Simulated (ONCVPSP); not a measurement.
# PBE ONCV dataset for thallium (Tl), scalar-relativistic all-electron reference.

The input file (ONCVPSP 4.0.1):

```
# ATOM AND REFERENCE CONFIGURATION
# atsym  z   nc   nv     iexc    psfile
  Tl 81.00   12    3        4      upf
#
#   n    l    f
    1    0    2.00
    2    0    2.00
    2    1    6.00
    3    0    2.00
    3    1    6.00
    3    2   10.00
    4    0    2.00
    4    1    6.00
    4    2   10.00
    4    3   14.00
    5    0    2.00
    5    1    6.00
    5    2   10.00
    6    0    1.00
    6    1    2.00
#
# PSEUDOPOTENTIAL AND OPTIMIZATION
# lmax
    2
#
#   l,   rc,      ep,       ncon, nbas, qcut
    0    1.75    0.00    4    7    3.80
    1    2.05    0.00    4    9    3.20
    2    1.20    0.00    4    7    8.10
#
# LOCAL POTENTIAL
# lloc, lpopt,  rc(5),   dvloc0
    4    5    1.15    3.00
#
# VANDERBILT-KLEINMAN-BYLANDER PROJECTORs
# l, nproj, debl
    0    1    1.70
    1    2    0.70
    2    1    1.80
#
# MODEL CORE CHARGE
# icmod, fcfact, rcfact
    3    5.25    1.05
#
# LOG DERIVATIVE ANALYSIS
# epsh1, epsh2, depsh
   -2.00    5.00    0.02
#
# OUTPUT GRID
# rlmax, drl
    6.00    0.01
#
# TEST CONFIGURATIONS
# ncnf
    4
# nvcnf
#   n    l    f
    3
    5    2   10.00
    6    0    2.00
    6    1    1.00
#
    3
    5    2   10.00
    6    0    2.00
    6    1    0.00
#
    3
    5    2   10.00
    6    0    1.00
    6    1    0.00
#
    3
    5    2    9.00
    6    0    0.00
    6    1    0.00
#
```

Command:

```bash
oncvpsp.x < Tl.dat > Tl.out
```

Output (shortened: citation, most of the input echo, consistency checks and plot data are left out):

```
ONCVPSP  (Optimized Norm-Conservinng Vanderbilt PSeudopotential)
scalar-relativistic version 4.0.1

#   n    l    f        energy (Ha)
    1    0    2.00    -3.1472388E+03
    2    0    2.00    -5.6040898E+02
    2    1    6.00    -4.8190833E+02
    3    0    2.00    -1.3381951E+02
    3    1    6.00    -1.1123154E+02
    3    2   10.00    -8.7859531E+01
    4    0    2.00    -2.9923683E+01
    4    1    6.00    -2.2521434E+01
    4    2   10.00    -1.3853183E+01
    4    3   14.00    -4.2617122E+00
    5    0    2.00    -4.8859637E+00
    5    1    6.00    -2.8683823E+00
    5    2   10.00    -6.3655428E-01
    6    0    1.00    -3.9659092E-01
    6    1    2.00    -1.1662594E-01

Reference configufation results
  iterations    24
  all-electron total energy (Ha)   -2.02456733D+04

Begin loop to  construct optimized pseudo wave functions
and semi-local pseudopoentials for all angular momenta

Calculating optimized projector #   1

 for l=   0

    Fraction of norm inside rc  0.203728
    Optimizing pswf for qcut=   3.80 a_B^-1,  ecut=   7.22 Ha
    Residual kinetic energy error=  3.38D-03 Ha

    Energy error per electron        Cutoff
         Ha          eV             Ha
         0.01000     0.27211        3.98
         0.00100     0.02721       31.88
         0.00010     0.00272       41.09
         0.00001     0.00027       60.66

   Wellstate for l =  1  n =  7
     eigenvalue =   0.5834
     asymptotic potential =   1.0834
     half-point radius =  5.3062

Calculating optimized projector #   1

 for l=   1

    Fraction of norm inside rc  0.106254
    Optimizing pswf for qcut=   3.19 a_B^-1,  ecut=   5.10 Ha
    Residual kinetic energy error=  5.69D-04 Ha

    Energy error per electron        Cutoff
         Ha          eV             Ha
         0.01000     0.27211        1.03
         0.00100     0.02721        4.26
         0.00010     0.00272       51.58
         0.00001     0.00027       66.74

Calculating optimized projector #   2

 for l=   1

    Fraction of norm inside rc  0.135326
    Optimizing pswf for qcut=   3.19 a_B^-1,  ecut=   5.10 Ha
    Residual kinetic energy error=  9.33D-03 Ha

    Energy error per electron        Cutoff
         Ha          eV             Ha
         0.01000     0.27211        4.47
         0.00100     0.02721       33.71
         0.00010     0.00272       78.30
         0.00001     0.00027       89.07

Calculating optimized projector #   1

 for l=   2

    Fraction of norm inside rc  0.423180
    Optimizing pswf for qcut=   8.08 a_B^-1,  ecut=  32.67 Ha
    Residual kinetic energy error=  2.88D-04 Ha

    Energy error per electron        Cutoff
         Ha          eV             Ha
         0.01000     0.27211       18.19
         0.00100     0.02721       22.70
         0.00010     0.00272       63.98
         0.00001     0.00027      114.32

Construct Vanderbilt / Kleinmman-Bylander projectors

B matrix Hermiticity error, ll=   1
   1   2    2.8650E-05

  Orthonormal projector coefficients  2.4893E+01  2.9423E+00

Model core correction analysis
  based on d2Exc/dn_idn_j

d2excae - all-electron derivatives

   -1.891135D-02   -9.325314D-03   -3.561358D-03
   -9.324703D-03   -2.423790D-02   -1.767324D-02
   -3.560682D-03   -1.767109D-02   -2.374438D-02

d2excps - pseudofunction derivatives with no core correction

   -2.848650D-02   -1.111265D-02   -4.066753D-03
   -1.111182D-02   -2.519040D-02   -1.812678D-02
   -4.066037D-03   -1.812484D-02   -2.394485D-02

rms 2nd derivative error    3.332360E-03

rmatch, rhocmatch    1.1122    7.5132

Teter function model core charge with specified parameters

d2excps - pseudofunction derivatives with core correction

   -2.476072D-02   -1.102953D-02   -4.055708D-03
   -1.102873D-02   -2.520848D-02   -1.813104D-02
   -4.054996D-03   -1.812910D-02   -2.394534D-02

rms 2nd derivative error    2.158024E-03

Pseudoatom total energy  -50.123977

Diagnostic tests using Vanderbilt-Kleinman-Bylander pseudopotentials
  1 or more projectors used as specified by nproj input data

   l    rcore       rmatch      e in        delta e   norm test  slope test

   0   1.7524536   1.8056618  -0.3965909   0.0000005   1.0000037   0.9999914

   1   2.0596432   2.1221784  -0.1166259   0.0000016   1.0000365   1.0000303
   1   2.0596432   2.1221784   0.5833741   0.0000095   1.0001347   1.0001347

   2   1.2021917   1.2386929  -0.6365543   0.0000120   1.0000078   1.0000382

 Testing for bound ghosts
   n   l    E NL Schr. Eq   E Basis Diag.   E Cutoff

       0                       -7.977796     40.32  WARNING - GHOST(-)
   1   0       -0.396590       -0.386042     40.32

       1                       -0.551154     92.39  WARNING - GHOST(-)
   2   1       -0.116624       -0.090499     92.39

   3   2       -0.636542       -0.626686    126.76

 Testing for highly-localized positive-energy ghosts
       l    <radius>/rc     E Basis Diag.   E Cutoff

       1        0.988597       52.637243     92.39  WARNING - GHOST(+)

       1        0.953324       78.137830     92.39  WARNING - GHOST(+)

Test configuration 0

   n   l     f        eae           eps        diff
   1   0  2.0000-3147.23884159
   2   0  2.0000 -560.40897534
   2   1  6.0000 -481.90833416
   3   0  2.0000 -133.81950671
   3   1  6.0000 -111.23153960
   3   2 10.0000  -87.85953060
   4   0  2.0000  -29.92368285
   4   1  6.0000  -22.52143412
   4   2 10.0000  -13.85318325
   4   3 14.0000   -4.26171218
   5   0  2.0000   -4.88596369
   5   1  6.0000   -2.86838233
   5   2 10.0000   -0.63655428   -0.63654228    1.20D-05
   6   0  1.0000   -0.39659092   -0.39659042    5.02D-07
   6   1  2.0000   -0.11662594   -0.11662430    1.64D-06

    Total energies and differences
      AE_ref= -2.02456733D+04  AE_tst= -2.02456733D+04  dif=  0.00D+00
      PS_ref= -5.01239769D+01  PS_tst= -5.01239769D+01  dif=  1.07D-13
      PSP excitation error= -1.07D-13

Test configuration 1

   n   l     f        eae           eps        diff
   1   0  2.0000-3147.16675197
   2   0  2.0000 -560.33830978
   2   1  6.0000 -481.83771902
   3   0  2.0000 -133.74832276
   3   1  6.0000 -111.16036230
   3   2 10.0000  -87.78847694
   4   0  2.0000  -29.85220981
   4   1  6.0000  -22.44999218
   4   2 10.0000  -13.78181525
   4   3 14.0000   -4.19033711
   5   0  2.0000   -4.81419271
   5   1  6.0000   -2.79651690
   5   2 10.0000   -0.56909593   -0.56920386   -1.08D-04
   6   0  2.0000   -0.35081799   -0.35092710   -1.09D-04
   6   1  1.0000   -0.08711200   -0.08712845   -1.64D-05

    Total energies and differences
      AE_ref= -2.02456733D+04  AE_tst= -2.02459454D+04  dif= -2.72D-01
      PS_ref= -5.01239769D+01  PS_tst= -5.03961351D+01  dif= -2.72D-01
      PSP excitation error=  1.09D-04

Test configuration 2

   n   l     f        eae           eps        diff
   1   0  2.0000-3147.43528570
   2   0  2.0000 -560.60588505
   2   1  6.0000 -482.10536992
   3   0  2.0000 -134.01579520
   3   1  6.0000 -111.42784467
   3   2 10.0000  -88.05590087
   4   0  2.0000  -30.11968699
   4   1  6.0000  -22.71747031
   4   2 10.0000  -14.04927118
   4   3 14.0000   -4.45778222
   5   0  2.0000   -5.08175107
   5   1  6.0000   -3.06448956
   5   2 10.0000   -0.83623368   -0.83522278    1.01D-03
   6   0  2.0000   -0.59935124   -0.59942850   -7.73D-05

    Total energies and differences
      AE_ref= -2.02456733D+04  AE_tst= -2.02457555D+04  dif= -8.22D-02
      PS_ref= -5.01239769D+01  PS_tst= -5.02061146D+01  dif= -8.21D-02
      PSP excitation error= -2.47D-05

Test configuration 3

   n   l     f        eae           eps        diff
   1   0  2.0000-3147.82865530
   2   0  2.0000 -560.99584241
   2   1  6.0000 -482.49539932
   3   0  2.0000 -134.40598825
   3   1  6.0000 -111.81804434
   3   2 10.0000  -88.44588279
   4   0  2.0000  -30.51004359
   4   1  6.0000  -23.10776652
   4   2 10.0000  -14.43941547
   4   3 14.0000   -4.84785571
   5   0  2.0000   -5.47169460
   5   1  6.0000   -3.45463327
   5   2 10.0000   -1.21852848   -1.21539926    3.13D-03
   6   0  1.0000   -0.93243611   -0.93189486    5.41D-04

    Total energies and differences
      AE_ref= -2.02456733D+04  AE_tst= -2.02449918D+04  dif=  6.81D-01
      PS_ref= -5.01239769D+01  PS_tst= -4.94423738D+01  dif=  6.82D-01
      PSP excitation error= -1.11D-04

Test configuration 4

psatom: WARNING lschvkbb convergence error n,l,iter=   2   1   4
ea(ii),et,emin,emax -1.272828E-01 -1.400111E-01 -1.400111E-01 -1.400111E-01
run_config: WARNING for fully non-local PS atom, stg. 1
 WARNING no output for configuration 5
```

Note: ghosts flagged at negative energy: s at -217.1 eV, p at -15.0 eV; GHOST(+) flags only above 600 eV. A true bound ghost makes a file unfit for plane-wave use.

The run took about 3.2 s on one core of a shared server CPU.
